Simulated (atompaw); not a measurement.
**Building the PAW (atompaw) potential for Cd (Z = 48) (PBEsol, scalar-relativistic).**

Cd, PAW, made with atompaw 4.2.0.5 (PBEsol, scalar-relativistic). Core [Ar] 3d10, reference 4s2 4p6 4d10 5s2 5p0. Waves: 4s (bound): rc 1.25 bohr; 5s (bound): rc 1.40 bohr; 4p (bound): rc 1.35 bohr; 5p (bound, empty): rc 1.40 bohr; 4d (bound): rc 1.40 bohr; 4d channel at 0.85 Ry: rc 1.40 bohr. Local part: vpsmatchnc scheme with l = 3 at 0.5 Ry, radius 1.05 bohr. Core correction: smooth core density matched at 1.05 bohr. Augmentation charge: sinc compensation charge, radius 1.35 bohr; PAW radius 1.40 bohr; waves and projectors: modrrkj vanderbiltortho.

All-electron outer shells of the reference configuration (PBEsol, scalar-relativistic, ld1.x):

```json
{"shell": "3p", "level (eV)": "-600.98", "outermost node (bohr)": "0.14", "outermost maximum (bohr)": "0.32"}
{"shell": "3d", "level (eV)": "-393.64", "outermost node (bohr)": "–", "outermost maximum (bohr)": "0.27"}
{"shell": "4s", "level (eV)": "-105.81", "outermost node (bohr)": "0.43", "outermost maximum (bohr)": "0.79"}
{"shell": "4p", "level (eV)": "-66.89", "outermost node (bohr)": "0.43", "outermost maximum (bohr)": "0.84"}
{"shell": "4d", "level (eV)": "-11.73", "outermost node (bohr)": "0.42", "outermost maximum (bohr)": "0.98"}
{"shell": "5s", "level (eV)": "-5.70", "outermost node (bohr)": "1.07", "outermost maximum (bohr)": "2.32"}
{"shell": "5p", "level (eV)": "-1.14", "outermost node (bohr)": "1.20", "outermost maximum (bohr)": "3.29"}
```

Task: Is a potential produced?

Result: No. atompaw 4.2.0.5 stopped with "atompaw: The overlap operator has at least one negative eigenvalue!": the overlap operator built from these waves and projectors is not positive definite.

The atompaw run behind this lasted 3.5 s of wall time on one thread (processor not recorded).
